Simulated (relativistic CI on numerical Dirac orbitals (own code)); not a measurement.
**Electric-dipole lines of Rg⁶⁺**

Computed by Dirac-Coulomb-Breit CI, separate exchange-only KLI orbitals for each configuration, QED by a radiative potential, unscaled Slater integrals (own radial code, finite nucleus).

Configurations in the expansion (outside the closed core [Xe] 4f14 5d10 5f14): 6s2 6p6 6d5, 6s2 6p6 6d4 7s, 6s2 6p6 6d4 6f, 6s2 6p6 6d4 7p, 6s2 6p6 6d3 7s 7p, 6s2 6p5 6d6, 6s2 6p6 6d4 8s, 6s2 6p6 6d4 8p, 6s2 6p6 6d4 7f, 6s 6p6 6d6, 6s2 6p6 6d3 7s2, 6s2 6p6 6d2 6f 7s2, 6s2 6p6 6d2 7s2 7p, 6s2 6p6 6d2 7s2 8s, 6s2 6p6 6d2 7s2 8p. Double excitations out of closed p, d and f shells are left out; levels of such configurations are missing from the list, as are those of other unlisted configurations, and high levels can miss mixing partners.

```tsv
λ vac (nm)	Lower	Upper	A (s⁻¹)	log gf	S velocity/length
46.385	6s2 6p6 6d5 4G_11/2 [6]	6s2 6p6 6d4 7p 2G°_9/2 [192]	6.30e+09	0.31	0.63
46.913	6s2 6p6 6d5 4G_9/2 [8]	6s2 6p6 6d4 7p 2G°_7/2 [193]	2.95e+09	-0.11	0.64
46.976	6s2 6p6 6d5 6S_5/2 [2]	6s2 6p6 6d4 7p 6P°_3/2 [163]	6.59e+09	-0.06	0.68
47.068	6s2 6p6 6d5 4G_7/2 [4]	6s2 6p6 6d4 7p 4F°_5/2 [183]	8.57e+09	0.23	0.67
47.095	6s2 6p6 6d5 4G_11/2 [6]	6s2 6p6 6d4 7p 2H°_9/2 [187]	6.33e+09	0.32	0.65
47.194	6s2 6p6 6d5 6S_5/2 [1]	6s2 6p6 6d4 7p 2D°_3/2 [139]	6.80e+09	-0.04	0.66
47.570	6s2 6p6 6d5 4G_9/2 [8]	6s2 6p6 6d4 7p 4G°_7/2 [188]	5.92e+09	0.21	0.67
47.876	6s2 6p6 6d5 4G_11/2 [6]	6s2 6p6 6d4 7p 4G°_11/2 [182]	2.46e+09	0.01	0.63
48.072	6s2 6p6 6d5 4D_5/2 [7]	6s2 6p6 6d4 7p 2D°_5/2 [184]	4.14e+09	-0.07	0.70
48.394	6s2 6p6 6d5 4D_5/2 [7]	6s2 6p6 6d4 7p 4P°_3/2 [181]	5.37e+09	-0.12	0.69
49.636	6s2 6p6 6d5 2F_7/2 [9]	6s2 6p6 6d4 7p 2F°_7/2 [185]	3.40e+09	0.00	0.70
52.587	6s2 6p6 6d5 4P_1/2 [5]	6s2 6p6 6d3 7s 7p 4D°_3/2 [151]	3.62e+09	-0.22	0.80
54.404	6s2 6p6 6d4 7s 6D_3/2 [20]	6s2 6p6 6d3 7s 7p 6D°_5/2 [189]	4.65e+09	0.09	0.81
56.050	6s2 6p6 6d5 6S_5/2 [2]	6s2 6p6 6d4 7p 4G°_5/2 [123]	2.83e+09	-0.10	0.44
56.198	6s2 6p6 6d5 4G_7/2 [4]	6s2 6p6 6d4 7p 2F°_7/2 [137]	1.94e+09	-0.13	0.44
56.847	6s2 6p6 6d5 6S_5/2 [1]	6s2 6p6 6d4 7p 4P°_5/2 [104]	4.34e+09	0.10	0.44
56.849	6s2 6p6 6d5 6S_5/2 [2]	6s2 6p6 6d4 7p 4H°_7/2 [120]	1.71e+09	-0.18	0.42
57.198	6s2 6p6 6d5 6S_5/2 [1]	6s2 6p6 6d4 7p 4D°_7/2 [103]	3.59e+09	0.15	0.44
57.346	6s2 6p6 6d5 4G_7/2 [4]	6s2 6p6 6d4 7p 4H°_9/2 [134]	9.77e+08	-0.32	0.39
57.661	6s2 6p6 6d5 4G_11/2 [6]	6s2 6p6 6d4 7p 2H°_11/2 [136]	4.42e+09	0.42	0.42
57.888	6s2 6p6 6d4 7s 6D_9/2 [29]	6s2 6p6 6d3 7s 7p 4G°_11/2 [198]	3.96e+09	0.38	0.90
58.526	6s2 6p6 6d5 4G_9/2 [8]	6s2 6p6 6d4 7p 2H°_11/2 [136]	1.22e+09	-0.13	0.41
58.589	6s2 6p6 6d5 2I_13/2 [19]	6s2 6p6 6d4 7p 2K°_13/2 [168]	2.00e+09	0.16	0.41
59.076	6s2 6p6 6d5 6S_5/2 [2]	6s2 6p6 6d4 7p 4H°_7/2 [115]	9.59e+08	-0.40	0.51
59.137	6s2 6p6 6d5 4G_7/2 [4]	6s2 6p6 6d4 7p 4G°_9/2 [125]	9.87e+08	-0.29	0.46
59.587	6s2 6p6 6d4 7s 6D_7/2 [28]	6s2 6p6 6d4 7p 6F°_9/2 [186]	6.98e+09	0.57	0.90
59.990	6s2 6p6 6d5 6S_5/2 [1]	6s2 6p6 6d4 7p 4P°_3/2 [94]	2.26e+09	-0.31	0.43
60.114	6s2 6p6 6d5 4G_11/2 [6]	6s2 6p6 6d4 7p 2I°_13/2 [127]	9.61e+08	-0.14	0.46
61.104	6s2 6p6 6d4 7s 6D_9/2 [29]	6s2 6p6 6d4 7p 4G°_11/2 [182]	5.24e+09	0.55	0.94
62.830	6s2 6p6 6d5 4G_9/2 [8]	6s2 6p6 6d4 7p 4I°_11/2 [122]	9.47e+08	-0.17	0.52
```

Terms are leading LS components. Brackets give the number of a level in order of energy, since labels repeat. The list gives strong lines, with weight on those to low levels, among the lowest 200 of 1877 levels, so that lines to higher ones, which can be the strongest, are missing. Levels whose partners in the same complex of configurations lie outside the list can be far off, and so can their lines. Rates are taken at the computed energies, electric ones in the length gauge. A velocity-to-length ratio far from 1 marks an uncertain rate.

At this charge configurations can still be misplaced by up to about 7 % of their energy. Terms inside the open d or f shell come out 10 to 20 % too wide with unscaled integrals. Levels and lines within the n = 5 or 6 shells can be off by up to 10 % or somewhat more, and those that change n by about 2 %, since core polarisation is missing.

LS names give the leading component of a level, which can be under half, so a name can repeat, a term be missing and a line seem to break the LS rules.

Cost: the calculation behind this took 2.3 s on one thread of Arm Neoverse V2. The host was shared, so the time is rough.
